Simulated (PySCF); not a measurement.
**Working out the ionisation energy of Rn**

Rn [Rn] (1S) → Rn⁺ [Xe] 4f14 5d10 6s2 6p5 (2P). Calculation: PySCF 2.14, in aug-cc-pVDZ-PP with ECP60MDF (5s4p3d, 32 functions); scalar relativity through the core potential. Frozen: 5s2 5p6 5d10. Energies in hartree (1 hartree = 27.21139 eV):

```tsv
part	Rn (lower)	Rn⁺ (upper)
UHF	-287.538820	-287.138590
CCSD correlation	-0.099074	-0.077843
(T)	-0.001428	-0.000857
```

Q: What does Hartree-Fock give?

A: (-287.138590) − (-287.538820) = 0.400230 hartree = 10.891 eV.

Q: What do CCSD and CCSD(T) give?

A: The CCSD correlation energies differ by 0.021231 hartree = 0.578 eV and the triples by 0.000571 hartree = 0.016 eV, so CCSD gives 11.469 eV and CCSD(T) 11.485 eV.

Reference: 10.748 eV (measured; NIST Atomic Spectra Database, ionization energies), between the lowest levels; spin-orbit coupling is absent from the calculation.

A double-zeta basis recovers only part of the correlation energy.

What remains against the reference includes basis incompleteness, the frozen core and higher excitations.
